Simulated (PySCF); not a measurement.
Screening by computed properties: pick the candidate that meets the target.

Species are written as SMILES; each is one conformer at its optimised geometry, gas phase, non-relativistic unless stated. Electronic properties by PySCF.

Dipoles, sizes and rotational constants follow the conformer. The torsions of the flexible species, by atom-mapped SMILES:
- `[CH3:1][CH2:2][C@H:3]([F:4])[C:5]#[N:6]`: C1–C2–C3–F4 -66°
- `[H]/[N:1]=[CH:2]\[CH2:3][CH2:4][S:5][SiH3:6]`: N1–C2–C3–C4 124°, C2–C3–C4–S5 179°, C3–C4–S5–Si6 -80°
- `[CH3:1][CH2:2][O:3][C:4](=[O:5])[C:6](=[O:7])[O:8][CH3:9]`: C1–C2–O3–C4 83°, C2–O3–C4–O5 1°, O3–C4–C6–O7 -8°, C4–C6–O8–C9 180°
- `[OH:1][SiH2:2][CH2:3][Cl:4]`: O1–Si2–C3–Cl4 -56°, H–O1–Si2–C3 45°
- `[SH:1][SiH2:2][NH:3][CH:4]1[CH2:5][CH2:6]1`: S1–Si2–N3–C4 175°, Si2–N3–C4–C5 -70°, H–S1–Si2–N3 -56°

Question: Wanted: electronic spatial extent ⟨r²⟩ about the centre of nuclear charge above 1400 bohr² (PBE0/def2-SVPD) and smallest rotational constant below 0.9 GHz (GFN2-xTB), at GFN2-xTB geometries. Which candidate meets both?
A. `[H]/N=C\CCS[SiH3]`
B. `CCOC(=O)C(=O)OC`
C. `C([SiH2]O)Cl`
D. `C([C@@H](F)CC)#N`
E. `S[SiH2]NC1CC1`

Answer: B. Computed values:
```csv
species,electronic spatial extent ⟨r²⟩ about the centre of nuclear charge,smallest rotational constant
C([SiH2]O)Cl,575 bohr²,2.095 GHz
C([C@@H](F)CC)#N,650 bohr²,1.836 GHz
S[SiH2]NC1CC1,1260 bohr²,0.927 GHz
[H]/N=C\CCS[SiH3],1367 bohr²,0.827 GHz
CCOC(=O)C(=O)OC,1519 bohr²,0.768 GHz
```

Question: Wanted: HOMO energy below -8.1 eV (PBE0/def2-SVPD) and static isotropic polarisability below 55 au (PBE0/def2-SVPD), at GFN2-xTB geometries. Which candidate meets both?
A. `C([SiH2]O)Cl`
B. `CCOC(=O)C(=O)OC`
C. `C([C@@H](F)CC)#N`
D. `[H]/N=C\CCS[SiH3]`
E. `S[SiH2]NC1CC1`

Answer: C. Computed values:
```csv
species,HOMO energy,static isotropic polarisability
C([C@@H](F)CC)#N,-9.68 eV,52.9 au
C([SiH2]O)Cl,-8.17 eV,56.5 au
CCOC(=O)C(=O)OC,-7.97 eV,75.1 au
S[SiH2]NC1CC1,-7.11 eV,89.1 au
[H]/N=C\CCS[SiH3],-6.98 eV,93.6 au
```

Question: Wanted: lowest singlet excitation between 4.6 eV and 5.6 eV (TDDFT PBE0/def2-SVPD) and HOMO–LUMO gap below 9 eV (PBE0/def2-SVPD), at GFN2-xTB geometries. Which candidate meets both?
A. `CCOC(=O)C(=O)OC`
B. `C([C@@H](F)CC)#N`
C. `C([SiH2]O)Cl`
D. `S[SiH2]NC1CC1`
E. `[H]/N=C\CCS[SiH3]`

Answer: E. Computed values:
| species | lowest singlet excitation | HOMO–LUMO gap |
| --- | --- | --- |
| CCOC(=O)C(=O)OC | 4.27 eV | 6.26 eV |
| [H]/N=C\CCS[SiH3] | 5.02 eV | 6.51 eV |
| S[SiH2]NC1CC1 | 6.10 eV | 7.31 eV |
| C([SiH2]O)Cl | 6.56 eV | 8.00 eV |
| C([C@@H](F)CC)#N | 7.33 eV | 9.41 eV |

Question: Wanted: lowest triplet excitation (Tamm–Dancoff) above 5.8 eV (TDA PBE0/def2-SVPD) and dipole moment above 1.3 D (PBE0/def2-SVPD), at GFN2-xTB geometries. Which candidate meets both?
A. `C([SiH2]O)Cl`
B. `[H]/N=C\CCS[SiH3]`
C. `C([C@@H](F)CC)#N`
D. `S[SiH2]NC1CC1`
E. `CCOC(=O)C(=O)OC`

Answer: C. Computed values:
```csv
species,lowest triplet excitation (Tamm–Dancoff),dipole moment
CCOC(=O)C(=O)OC,3.74 eV,0.58 D
[H]/N=C\CCS[SiH3],4.24 eV,1.71 D
S[SiH2]NC1CC1,5.77 eV,2.21 D
C([SiH2]O)Cl,5.90 eV,0.97 D
C([C@@H](F)CC)#N,6.27 eV,3.81 D
```

Timing: 5 timed runs behind this (TDDFT PBE0/def2-SVPD; inputs of 9 to 17 atoms) needed 11 s to 2.3 min of wall time each (median 38 s), on one thread of various Arm Neoverse and Intel Xeon processors (where recorded). Some hosts were shared with other jobs.
